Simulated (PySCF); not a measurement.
PySCF job for C4H5Br, SMILES C(/C=C)=C\Br, PBE/def2-TZVP. Geometry: B3LYP-D3(BJ)/def2-SVP. The values are those of a single conformer.

```python
import numpy as np
from pyscf import gto, scf, dft, lo
from pyscf.data import radii
from pyscf.prop.polarizability import rks as pol

mol = gto.M(
    atom='''
    C    -0.36922739    3.67548859    0.00000000
    C     0.38012502    2.56070435    0.00000000
    C    -0.16776692    1.21221473    0.00000000
    C     0.60213529    0.11318517    0.00000000
    Br   -0.09152475   -1.64470372    0.00000000
    H    -1.46251299    3.62613085    0.00000000
    H     0.08534800    4.66872699    0.00000000
    H     1.47306388    2.64635426    0.00000000
    H    -1.25787743    1.10862483    0.00000000
    H     1.69374888    0.14523627    0.00000000
    ''',
    basis='def2-TZVP',
    charge=0,
    spin=0,
    symmetry=True,
    max_memory=1600,
    verbose=4,
)
mf = dft.RKS(mol, xc='pbe').density_fit(auxbasis='def2-universal-jkfit')
mf.grids.level = 3
mf.conv_tol = 1e-10
mf.max_cycle = 100
mf.kernel()
mf.analyze()

# [left out here: the lines that compute and print the populations, bond orders and multipoles]
```

It prints:

```
PySCF version 2.14.0

[INPUT] verbose = 4
[INPUT] num. atoms = 10
[INPUT] num. electrons = 64
[INPUT] charge = 0
[INPUT] spin (= nelec alpha-beta = 2S) = 0
[INPUT] symmetry True subgroup None
[INPUT] Mole.unit = angstrom
[INPUT] Symbol           X                Y                Z      unit          X                Y                Z       unit  Magmom
[INPUT]  1 C     -0.369227390000   3.675488590000   0.000000000000 AA   -0.697738644788   6.945666809064   0.000000000000 Bohr   0.0
[INPUT]  2 C      0.380125020000   2.560704350000   0.000000000000 AA    0.718332180895   4.839029907482   0.000000000000 Bohr   0.0
[INPUT]  3 C     -0.167766920000   1.212214730000   0.000000000000 AA   -0.317033531562   2.290753843864   0.000000000000 Bohr   0.0
[INPUT]  4 C      0.602135290000   0.113185170000   0.000000000000 AA    1.137870788036   0.213888972662   0.000000000000 Bohr   0.0
[INPUT]  5 Br    -0.091524750000  -1.644703720000   0.000000000000 AA   -0.172956711119  -3.108039586853   0.000000000000 Bohr   0.0
[INPUT]  6 H     -1.462512990000   3.626130850000   0.000000000000 AA   -2.763749004719   6.852394198336   0.000000000000 Bohr   0.0
[INPUT]  7 H      0.085348000000   4.668726990000   0.000000000000 AA    0.161284345279   8.822615361465   0.000000000000 Bohr   0.0
[INPUT]  8 H      1.473063880000   2.646354260000   0.000000000000 AA    2.783687297189   5.000884779976   0.000000000000 Bohr   0.0
[INPUT]  9 H     -1.257877430000   1.108624830000   0.000000000000 AA   -2.377043840972   2.094997303593   0.000000000000 Bohr   0.0
[INPUT] 10 H      1.693748880000   0.145236270000   0.000000000000 AA    3.200721506989   0.274456773653   0.000000000000 Bohr   0.0

nuclear repulsion = 265.317702474706
point group symmetry = Cs
symmetry origin: [2.65742733e-09 1.18107854e-09 0.00000000e+00]
symmetry axis x: [1.00000000e+00 6.31346939e-10 0.00000000e+00]
symmetry axis y: [-6.31346939e-10  1.00000000e+00  0.00000000e+00]
symmetry axis z: [0. 0. 1.]
num. orbitals of irrep A' = 141
num. orbitals of irrep A" = 61
number of shells = 80
number of NR pGTOs = 327
number of NR cGTOs = 202
basis = def2-TZVP
ecp = {}


[settings echo left out]
init E= -2728.26638452279
HOMO (A") = -0.263070175733398  LUMO (A") = -0.130590328129798  gap/eV = 3.60496
cycle= 1 E= -2728.94220578017  delta_E= -0.676  |g|= 0.591  |ddm|= 2.61
HOMO (A") = -0.145010391416681  LUMO (A') = -0.0263883083942105  gap/eV = 3.22787
cycle= 2 E= -2728.7989656409  delta_E= 0.143  |g|= 0.877  |ddm|= 1.08
HOMO (A") = -0.208706148958499  LUMO (A") = -0.080203101584611  gap/eV = 3.49675
cycle= 3 E= -2728.97699281775  delta_E= -0.178  |g|= 0.306  |ddm|= 1.02
HOMO (A") = -0.214926601403492  LUMO (A") = -0.0842447292922355  gap/eV = 3.55603
cycle= 4 E= -2729.00477806305  delta_E= -0.0278  |g|= 0.101  |ddm|= 0.317
HOMO (A") = -0.210900109288569  LUMO (A") = -0.0773805536008707  gap/eV = 3.63325
cycle= 5 E= -2729.00719339136  delta_E= -0.00242  |g|= 0.0376  |ddm|= 0.116
HOMO (A") = -0.210532384602141  LUMO (A") = -0.0779190954753313  gap/eV = 3.60859
cycle= 6 E= -2729.00752312796  delta_E= -0.00033  |g|= 0.0194  |ddm|= 0.044
HOMO (A") = -0.21086014122815  LUMO (A") = -0.0785187069635667  gap/eV = 3.60119
cycle= 7 E= -2729.00761676568  delta_E= -9.36e-05  |g|= 0.00478  |ddm|= 0.016
HOMO (A") = -0.211028925127415  LUMO (A") = -0.0785785385160853  gap/eV = 3.60416
cycle= 8 E= -2729.00762294785  delta_E= -6.18e-06  |g|= 0.000837  |ddm|= 0.00502
HOMO (A") = -0.211029467800927  LUMO (A") = -0.0785692746226792  gap/eV = 3.60443
cycle= 9 E= -2729.00762307721  delta_E= -1.29e-07  |g|= 0.000366  |ddm|= 0.000761
HOMO (A") = -0.211011541296572  LUMO (A") = -0.0785547359626895  gap/eV = 3.60433
cycle= 10 E= -2729.00762310959  delta_E= -3.24e-08  |g|= 4.86e-05  |ddm|= 0.000296
HOMO (A") = -0.211015911092906  LUMO (A") = -0.0785585017346611  gap/eV = 3.60435
cycle= 11 E= -2729.00762311008  delta_E= -4.94e-10  |g|= 1.38e-05  |ddm|= 6.04e-05
HOMO (A") = -0.211015333727961  LUMO (A") = -0.0785582655634407  gap/eV = 3.60434
cycle= 12 E= -2729.00762311014  delta_E= -6.41e-11  |g|= 2.32e-06  |ddm|= 1.59e-05
HOMO (A") = -0.211015043558488  LUMO (A") = -0.0785578853240354  gap/eV = 3.60434
Extra cycle  E= -2729.00762311013  delta_E= 1.32e-11  |g|= 4.41e-06  |ddm|= 5.53e-06
converged SCF energy = -2729.00762311013
**** SCF Summaries ****
Total Energy =                       -2729.007623110131590
Nuclear Repulsion Energy =             265.317702474705925
One-electron Energy =                -4317.312087462273666
Two-electron Energy =                 1322.986761877436265
Two-electron Coulomb Energy =         1437.189110298181504
DFT Exchange-Correlation Energy =     -114.202348420745182
HOMO-LUMO gap [eV] =                     3.604342863829914
Wave-function symmetry = A'
occupancy for each irrep:     A'   A"
                              25    7
**** MO energy ****
MO #1 (A' #1), energy= -481.018049827437 occ= 2
MO #2 (A' #2), energy= -61.8228042018019 occ= 2
[...]
pop of  1 C 4s            0.00030
pop of  1 C 5s            0.00006
pop of  1 C 2px           1.08961
pop of  1 C 2py           1.01423
pop of  1 C 2pz           0.98833
pop of  1 C 3px           0.00412
pop of  1 C 3py           0.00493
pop of  1 C 3pz           0.00074
pop of  1 C 4px           0.00057
pop of  1 C 4py           0.00087
pop of  1 C 4pz           0.00016
pop of  1 C 3dxy          0.00141
pop of  1 C 3dyz          0.00111
pop of  1 C 3dz^2         0.00198
pop of  1 C 3dxz          0.00025
pop of  1 C 3dx2-y2       0.00073
pop of  1 C 4dxy          0.00034
pop of  1 C 4dyz          0.00002
pop of  1 C 4dz^2         0.00005
pop of  1 C 4dxz          0.00003
pop of  1 C 4dx2-y2       0.00063
pop of  1 C 4f-3          0.00019
pop of  1 C 4f-2          0.00007
pop of  1 C 4f-1          0.00047
pop of  1 C 4f+0          0.00028
pop of  1 C 4f+1          0.00050
pop of  1 C 4f+2          0.00001
pop of  1 C 4f+3          0.00101
pop of  2 C 1s            1.99985
pop of  2 C 2s            0.98663
pop of  2 C 3s            0.00410
pop of  2 C 4s            0.00041
pop of  2 C 5s            0.00007
pop of  2 C 2px           1.09295
pop of  2 C 2py           1.01619
pop of  2 C 2pz           0.99089
pop of  2 C 3px           0.00419
pop of  2 C 3py           0.00492
pop of  2 C 3pz           0.00096
pop of  2 C 4px           0.00055
pop of  2 C 4py           0.00115
pop of  2 C 4pz           0.00006
pop of  2 C 3dxy          0.00162
pop of  2 C 3dyz          0.00096
pop of  2 C 3dz^2         0.00209
pop of  2 C 3dxz          0.00038
pop of  2 C 3dx2-y2       0.00064
pop of  2 C 4dxy          0.00034
pop of  2 C 4dyz          0.00002
pop of  2 C 4dz^2         0.00009
pop of  2 C 4dxz          0.00004
pop of  2 C 4dx2-y2       0.00063
pop of  2 C 4f-3          0.00021
pop of  2 C 4f-2          0.00007
pop of  2 C 4f-1          0.00046
pop of  2 C 4f+0          0.00030
pop of  2 C 4f+1          0.00054
pop of  2 C 4f+2          0.00001
pop of  2 C 4f+3          0.00100
pop of  3 C 1s            1.99986
pop of  3 C 2s            1.04640
pop of  3 C 3s            0.00414
pop of  3 C 4s            0.00110
pop of  3 C 5s            0.00009
pop of  3 C 2px           1.08598
pop of  3 C 2py           0.91886
pop of  3 C 2pz           1.07195
pop of  3 C 3px           0.00406
pop of  3 C 3py           0.00470
pop of  3 C 3pz           0.00214
pop of  3 C 4px           0.00064
pop of  3 C 4py           0.00133
pop of  3 C 4pz           0.00018
pop of  3 C 3dxy          0.00264
pop of  3 C 3dyz          0.00167
pop of  3 C 3dz^2         0.00260
pop of  3 C 3dxz          0.00039
pop of  3 C 3dx2-y2       0.00136
pop of  3 C 4dxy          0.00018
pop of  3 C 4dyz          0.00016
pop of  3 C 4dz^2         0.00012
pop of  3 C 4dxz          0.00003
pop of  3 C 4dx2-y2       0.00052
pop of  3 C 4f-3          0.00024
pop of  3 C 4f-2          0.00001
pop of  3 C 4f-1          0.00059
pop of  3 C 4f+0          0.00045
pop of  3 C 4f+1          0.00062
pop of  3 C 4f+2          0.00004
pop of  3 C 4f+3          0.00107
pop of  4 Br 1s           1.99997
pop of  4 Br 2s           1.99923
pop of  4 Br 3s           1.99775
pop of  4 Br 4s           1.91541
pop of  4 Br 5s           0.00285
pop of  4 Br 6s           0.00183
pop of  4 Br 2px          1.99998
pop of  4 Br 2py          1.99998
pop of  4 Br 2pz          1.99998
pop of  4 Br 3px          1.99973
pop of  4 Br 3py          1.99961
pop of  4 Br 3pz          1.99974
pop of  4 Br 4px          1.87027
pop of  4 Br 4py          1.28753
pop of  4 Br 4pz          1.91411
pop of  4 Br 5px          0.00286
pop of  4 Br 5py          0.00421
pop of  4 Br 5pz          0.00114
pop of  4 Br 6px          0.00020
pop of  4 Br 6py          0.00040
pop of  4 Br 6pz          0.00017
pop of  4 Br 3dxy         1.99986
pop of  4 Br 3dyz         1.99987
pop of  4 Br 3dz^2        1.99988
pop of  4 Br 3dxz         1.99989
pop of  4 Br 3dx2-y2      1.99986
pop of  4 Br 4dxy         0.00228
pop of  4 Br 4dyz         0.00444
pop of  4 Br 4dz^2        0.00147
pop of  4 Br 4dxz         0.00053
pop of  4 Br 4dx2-y2      0.00287
pop of  4 Br 5dxy         0.00032
pop of  4 Br 5dyz         0.00006
pop of  4 Br 5dz^2        0.00002
pop of  4 Br 5dxz         0.00002
pop of  4 Br 5dx2-y2      0.00026
pop of  4 Br 6dxy         0.00002
pop of  4 Br 6dyz         0.00001
pop of  4 Br 6dz^2        0.00001
pop of  4 Br 6dxz         0.00001
pop of  4 Br 6dx2-y2      0.00002
pop of  4 Br 4f-3         0.00027
pop of  4 Br 4f-2         0.00011
pop of  4 Br 4f-1         0.00024
pop of  4 Br 4f+0         0.00014
pop of  4 Br 4f+1         0.00005
pop of  4 Br 4f+2         0.00013
pop of  4 Br 4f+3         0.00040
pop of  5 H 1s            0.87022
pop of  5 H 2s            0.00462
pop of  5 H 3s            0.00258
pop of  5 H 2px           0.00070
pop of  5 H 2py           0.00003
pop of  5 H 2pz           0.00026
pop of  6 H 1s            0.86236
pop of  6 H 2s            0.00486
pop of  6 H 3s            0.00265
pop of  6 H 2px           0.00014
pop of  6 H 2py           0.00058
pop of  6 H 2pz           0.00028
pop of  7 H 1s            0.87360
pop of  7 H 2s            0.00475
pop of  7 H 3s            0.00263
pop of  7 H 2px           0.00067
pop of  7 H 2py           0.00011
pop of  7 H 2pz           0.00016
pop of  8 H 1s            0.86228
pop of  8 H 2s            0.00508
pop of  8 H 3s            0.00285
pop of  8 H 2px           0.00068
pop of  8 H 2py           0.00012
pop of  8 H 2pz           0.00015
pop of  9 H 1s            0.85255
pop of  9 H 2s            0.00533
pop of  9 H 3s            0.00309
pop of  9 H 2px           0.00073
pop of  9 H 2py           0.00019
pop of  9 H 2pz           0.00021
 [note: PySCF takes these on meta-Lowdin orbitals]
 ** Mulliken atomic charges  **
charge of    0C =     -0.26026
charge of    1C =     -0.09885
charge of    2C =     -0.11233
charge of    3C =     -0.15410
charge of    4Br =     -0.01001
charge of    5H =      0.12159
charge of    6H =      0.12913
charge of    7H =      0.11808
charge of    8H =      0.12884
charge of    9H =      0.13790
Dipole moment(X, Y, Z, Debye):  0.38260,  1.24833,  0.00000
Mulliken charges [-0.2712 -0.0715 -0.096  -0.0944 -0.0505  0.1159  0.1245  0.0977  0.11
  0.1356] spin [0. 0. 0. 0. 0. 0. 0. 0. 0. 0.]
lowdin charges [-0.1959 -0.1945 -0.1942 -0.4166  0.3184  0.1255  0.1259  0.1475  0.1513
  0.1326] spin [0. 0. 0. 0. 0. 0. 0. 0. 0. 0.]
meta_lowdin charges [-0.2603 -0.0988 -0.1123 -0.1541 -0.01    0.1216  0.1291  0.1181  0.1288
  0.1379] spin [0. 0. 0. 0. 0. 0. 0. 0. 0. 0.]
IAO charges [-0.3143 -0.1323 -0.1461 -0.2228  0.0318  0.1501  0.1585  0.148   0.1593
  0.1678] spin [0. 0. 0. 0. 0. 0. 0. 0. 0. 0.]
bond order C1-C2: Mayer 1.830, Wiberg (Lowdin) 2.081
bond order C1-C3: Mayer 0.041, Wiberg (Lowdin) 0.256
bond order C2-C3: Mayer 1.082, Wiberg (Lowdin) 1.329
bond order C1-C4: Mayer 0.122, Wiberg (Lowdin) 0.110
bond order C2-C4: Mayer 0.051, Wiberg (Lowdin) 0.257
bond order C3-C4: Mayer 1.798, Wiberg (Lowdin) 2.002
bond order C3-Br5: Mayer 0.101, Wiberg (Lowdin) 0.242
bond order C4-Br5: Mayer 1.069, Wiberg (Lowdin) 1.666
bond order C1-H6: Mayer 0.951, Wiberg (Lowdin) 0.888
bond order C2-H6: Mayer 0.004, Wiberg (Lowdin) 0.113
bond order C1-H7: Mayer 0.950, Wiberg (Lowdin) 0.893
bond order C2-H7: Mayer 0.012, Wiberg (Lowdin) 0.117
bond order C1-H8: Mayer 0.008, Wiberg (Lowdin) 0.110
bond order C2-H8: Mayer 0.947, Wiberg (Lowdin) 0.816
bond order C3-H9: Mayer 0.941, Wiberg (Lowdin) 0.811
bond order C4-H9: Mayer 0.004, Wiberg (Lowdin) 0.111
bond order C3-H10: Mayer -0.012, Wiberg (Lowdin) 0.109
bond order C4-H10: Mayer 0.939, Wiberg (Lowdin) 0.861
dipole / D [0.3826 1.2483 0.    ] traceless quadrupole (Buckingham) / D A [[ 3.6874  0.6403  0.    ]
 [ 0.6403  2.5487  0.    ]
 [ 0.      0.     -6.2361]]
ESP charges [-0.5073 -0.0376  0.0037 -0.3272 -0.0314  0.2026  0.2041  0.1309  0.1405
  0.2216]
Isotropic polarizability 78.8412227165
Polarizability anisotropy 83.7571506547
 [note: both in bohr^3; this anisotropy uses only the diagonal elements and omits xy = -7.83, so it lies slightly below the rotation-invariant value]
```

The calculation finished and met its thresholds.

Cost: about 70 core-seconds (a rough figure).
